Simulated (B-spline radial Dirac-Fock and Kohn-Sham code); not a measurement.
**Binding energies of Th⁷⁷⁺**

System: Th⁷⁷⁺, [Ne] 3s2 3p1; nuclear rms radius 5.7848 fm (A = 232).

The computed values come from a radial atomic solver: Dirac-Fock (average of configuration) total-energy differences with a finite nucleus, the Breit interaction including its frequency dependence, and self-energy and vacuum-polarisation corrections. Correlation energy is missing from these numbers. Energies are counted from the vacuum level.

All terms are in eV, carry their sign (relaxation lowers the binding energy) and add up to the binding energy; ⟨r⟩ is the mean radius of the orbital in the initial state.

```
  subshell  −ε (Koopmans)  relaxation    Breit  self-energy  vacuum polarisation  binding energy  ⟨r⟩ (bohr)
    K (1s)       117876.1      -31.93  -432.26      -313.42                75.70               ?       0.014
   L1 (2s)        27681.9       -5.07   -51.83       -52.04                12.01         27585.0       0.058
L2 (2p1/2)        26986.2       -7.89   -86.40        -4.56                 1.34         26888.7       0.047
L3 (2p3/2)        23455.8       -5.28   -44.58        -5.27                -0.31         23400.3       0.056
   M1 (3s)        11210.0       -0.43   -13.20       -14.28                 3.25         11185.4       0.141
 M2,3 (3p)        10356.9       -0.42   -14.21        -1.87                 0.09         10340.5       0.146
```

Q: Which binding energy belongs in the row of K (1s)?

A: 117174.2 eV, the sum of the terms in that row (to rounding).

For the deepest level, K (1s), the Breit terms make up -0.369 % of the binding energy, QED -0.203 % and orbital relaxation -0.027 %.

Spin-orbit splittings: 2p 3488.4 eV.

Going to the tabulated ground configuration of the next ion removes an electron from M2,3 (3p), computed at 10340.5 eV. NIST lists 10970 ± 120 eV as the ionisation energy of this species (theoretical), +629.52 eV from the computed value. Where a p, d or f shell is open in either ion the computed value averages over both j values and all terms, while the table refers to the lowest levels; that difference holds spin-orbit splitting (largest in heavy or highly charged ions), term energies where several electrons share open shells, and correlation, and it can reach 10 % or more.
